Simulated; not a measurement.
AlEt2(iBu) (C8H19Al). Total charge 0; triplet. Geometry PBE-D4/def2-SVP, that of the neutral singlet; atoms count from 1.

Cartesian coordinates in Å:
```
Al -0.250 -0.146 0.451
C 1.352 -0.115 1.623
C 1.253 0.664 2.944
H 2.175 0.307 0.995
H 1.679 -1.165 1.806
H 2.219 0.709 3.493
H 0.926 1.713 2.783
H 0.514 0.209 3.637
C -1.729 1.134 0.804
C -2.531 0.856 2.092
H -2.415 1.161 -0.072
H -1.287 2.156 0.863
H -3.330 1.608 2.270
H -3.033 -0.135 2.066
H -1.883 0.861 2.994
C -0.383 -1.452 -1.053
C 0.341 -1.015 -2.349
C 1.866 -1.038 -2.185
C -0.137 0.368 -2.812
H -1.466 -1.599 -1.269
H 0.002 -2.446 -0.730
H 0.089 -1.738 -3.161
H 2.200 -0.310 -1.413
H 2.383 -0.777 -3.131
H 2.225 -2.038 -1.867
H 0.127 1.154 -2.064
H -1.238 0.400 -2.942
H 0.330 0.671 -3.772
```

At PBE0-D4/def2-TZVP a singlet of charge 0 lies 4.52 eV below the triplet at the same geometry.

**Question.** Estimate the Mulliken populations from the PBE0/def2-TZVP orbitals of the program.

**Answer.** 
```json
{"atom": "Al1", "charge (e)": "-0.12", "spin (α − β)": "1.09"}
{"atom": "C2", "charge (e)": "-0.33", "spin (α − β)": "0.12"}
{"atom": "C3", "charge (e)": "-0.38", "spin (α − β)": "-0.01"}
{"atom": "H4", "charge (e)": "0.14", "spin (α − β)": "0.01"}
{"atom": "H5", "charge (e)": "0.14", "spin (α − β)": "0.01"}
{"atom": "H6", "charge (e)": "0.13", "spin (α − β)": "0.01"}
{"atom": "H7", "charge (e)": "0.12", "spin (α − β)": "0.00"}
{"atom": "H8", "charge (e)": "0.13", "spin (α − β)": "0.01"}
{"atom": "C9", "charge (e)": "-0.24", "spin (α − β)": "0.51"}
{"atom": "C10", "charge (e)": "-0.30", "spin (α − β)": "-0.06"}
{"atom": "H11", "charge (e)": "0.16", "spin (α − β)": "0.00"}
{"atom": "H12", "charge (e)": "0.17", "spin (α − β)": "0.01"}
{"atom": "H13", "charge (e)": "0.13", "spin (α − β)": "0.09"}
{"atom": "H14", "charge (e)": "0.13", "spin (α − β)": "0.03"}
{"atom": "H15", "charge (e)": "0.14", "spin (α − β)": "0.01"}
{"atom": "C16", "charge (e)": "-0.37", "spin (α − β)": "0.12"}
{"atom": "C17", "charge (e)": "0.03", "spin (α − β)": "0.02"}
{"atom": "C18", "charge (e)": "-0.37", "spin (α − β)": "0.00"}
{"atom": "C19", "charge (e)": "-0.36", "spin (α − β)": "-0.01"}
{"atom": "H20", "charge (e)": "0.14", "spin (α − β)": "0.00"}
{"atom": "H21", "charge (e)": "0.14", "spin (α − β)": "0.01"}
{"atom": "H22", "charge (e)": "0.07", "spin (α − β)": "0.02"}
{"atom": "H23", "charge (e)": "0.12", "spin (α − β)": "0.00"}
{"atom": "H24", "charge (e)": "0.12", "spin (α − β)": "0.00"}
{"atom": "H25", "charge (e)": "0.12", "spin (α − β)": "0.00"}
{"atom": "H26", "charge (e)": "0.13", "spin (α − β)": "0.01"}
{"atom": "H27", "charge (e)": "0.11", "spin (α − β)": "0.00"}
{"atom": "H28", "charge (e)": "0.12", "spin (α − β)": "0.00"}
```
Mulliken values depend strongly on the basis.

**Question.** Where does the spin sit?

**Answer.** Summed by element: Al 1.09, C 0.68, H 0.23, of 2 unpaired in all. Largest on single atoms: Al1 1.09, C9 0.51, C2 0.12.

**Question.** And the Mayer bond orders between heavy atoms (over 0.3)?

**Answer.** Al1–C2 0.90 (1.99 Å); Al1–C9 0.73 (1.99 Å); Al1–C16 0.92 (2.00 Å); C2–C3 1.01 (1.54 Å); C9–C10 1.02 (1.54 Å); C16–C17 0.97 (1.55 Å); C17–C18 0.99 (1.53 Å); C17–C19 0.99 (1.53 Å).
